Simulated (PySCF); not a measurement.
## `C[C@]12[C@H]3[C@@H]4[C@@H]5[C@H]3[C@H]1[C@]5(C1CCC1)[C@@H]42`: 4 charge schemes on one density

Compound: C13H16.
Atom-mapped SMILES: `[CH3:1][C@:2]12[C@H:3]3[C@@H:4]4[C@@H:5]5[C@H:6]3[C@H:7]1[C@:8]5([CH:9]1[CH2:10][CH2:11][CH2:12]1)[C@H:13]24` (hydrogens: H14, H15, H16 on C1; H17 on C3; H18 on C4; H19 on C5; H20 on C6; H21 on C7; H22 on C9; H23, H24 on C10; H25, H26 on C11; H27, H28 on C12; H29 on C13)

Structure used (PBE0-D3(BJ)/def2-SVP), in Å, numbered top down from 1:
```
atom  x, y, z in Å
C1    -2.154   -2.089    0.932
C2    -1.394   -0.895    0.453
C3    -1.964    0.554    0.317
C4    -0.679    1.124    0.989
C5    -0.010    1.261   -0.411
C6    -1.294    0.687   -1.083
C7    -0.724   -0.757   -0.950
C8     0.565   -0.187   -0.277
C9     1.959   -0.594   -0.613
C10    2.418   -2.032   -0.281
C11    3.784   -1.458    0.138
C12    3.124   -0.072    0.258
C13   -0.108   -0.319    1.128
H14   -3.027   -2.289    0.288
H15   -2.522   -1.941    1.961
H16   -1.518   -2.990    0.927
H17   -2.995    0.847    0.560
H18   -0.661    1.889    1.776
H19    0.561    2.130   -0.763
H20   -1.777    1.098   -1.979
H21   -0.738   -1.528   -1.733
H22    2.155   -0.372   -1.678
H23    2.390   -2.782   -1.086
H24    1.863   -2.430    0.584
H25    4.508   -1.491   -0.692
H26    4.267   -1.879    1.033
H27    3.684    0.806   -0.099
H28    2.785    0.127    1.287
H29    0.366   -0.735    2.028
```

Density: PBE0/pcSseg-1 (PySCF); schemes: Mulliken, IAO, Hirshfeld and ESP-fitted. Geometry: PBE0-D3(BJ)/def2-SVP, one conformer, isolated molecule.

Q: Give the atomic charges in each scheme.

A: In e; atoms taken as equivalent share a row and are averaged (×n: the atom named and its like, n in all):

```tsv
atom	environment	Mulliken	IAO	Hirshfeld	ESP-fitted
C1	methyl carbon	-0.100	-0.416	-0.121	-0.569
C2	sp3 carbon at a ring junction	-0.391	+0.039	+0.017	+0.426
C3	sp3 carbon at a ring junction	+0.002	-0.139	-0.039	-0.193
C4/C6	sp3 carbon at a ring junction	-0.067	-0.129	-0.038	-0.022
C5	sp3 carbon at a ring junction	+0.028	-0.139	-0.038	-0.026
C7/C13	sp3 carbon at a ring junction	+0.077	-0.152	-0.042	-0.209
C8	sp3 carbon at a ring junction	-0.286	+0.027	+0.012	-0.217
C9	four-membered-ring carbon	-0.209	-0.109	-0.029	+0.388
C10/C12	four-membered-ring carbon	-0.144	-0.261	-0.073	-0.256
C11	four-membered-ring carbon	-0.240	-0.257	-0.071	-0.093
H14/H15/H16	methyl hydrogen	+0.113	+0.138	+0.039	+0.136
H17	methine hydrogen	+0.051	+0.129	+0.035	+0.083
H18/H20	methine hydrogen	+0.073	+0.131	+0.035	+0.057
H19	methine hydrogen	+0.048	+0.130	+0.036	+0.049
H21/H29	methine hydrogen	+0.034	+0.125	+0.035	+0.099
H22	methine hydrogen	+0.104	+0.125	+0.035	-0.012
H23/H27	methylene hydrogen	+0.123	+0.128	+0.034	+0.057
H24/H28	methylene hydrogen	+0.116	+0.127	+0.035	+0.098
H25	methylene hydrogen	+0.117	+0.131	+0.037	+0.059
H26	methylene hydrogen	+0.117	+0.128	+0.034	+0.050
```

Mean size of the charges over all atoms: IAO 0.148 e, ESP-fitted 0.144 e, Mulliken 0.114 e, Hirshfeld 0.042 e. Each set sums to the total charge, 0, to within 0.001 e. The Hirshfeld scheme weights the molecular density at each point by an atom's share of the summed free-atom densities.

Some averages cover members that differ in this geometry: C4/C6, ESP-fitted -0.036 to -0.009; C7/C13, ESP-fitted -0.222 to -0.196 e.

Lowest charge. The schemes don't all agree: Mulliken C2 (-0.391); IAO C1 (-0.416); Hirshfeld C1 (-0.121); ESP-fitted C1 (-0.569).

Highest charge. The schemes don't all agree: Mulliken H23/H27 (+0.123); IAO H14/H15/H16 (+0.138); Hirshfeld H14/H15/H16 (+0.039); ESP-fitted C2 (+0.426).

Q: How many electrons does the Mulliken scheme count on C12?

A: Its own charge is -0.143 e, so Z − q = 6.143.

Q: Sum the charges by element.

A: 
| element | atoms | Mulliken | IAO | Hirshfeld | ESP-fitted |
| --- | --- | --- | --- | --- | --- |
| C | 13 | -1.465 | -2.077 | -0.573 | -1.258 |
| H | 16 | +1.465 | +2.077 | +0.573 | +1.258 |

Run time: the PBE0/pcSseg-1 NMR shielding run behind this (29 atoms in its input) took 55 s (wall time) on 2 threads of Intel Xeon 6975P-C, with a peak memory of 2.1 GiB. The host was shared with other jobs.
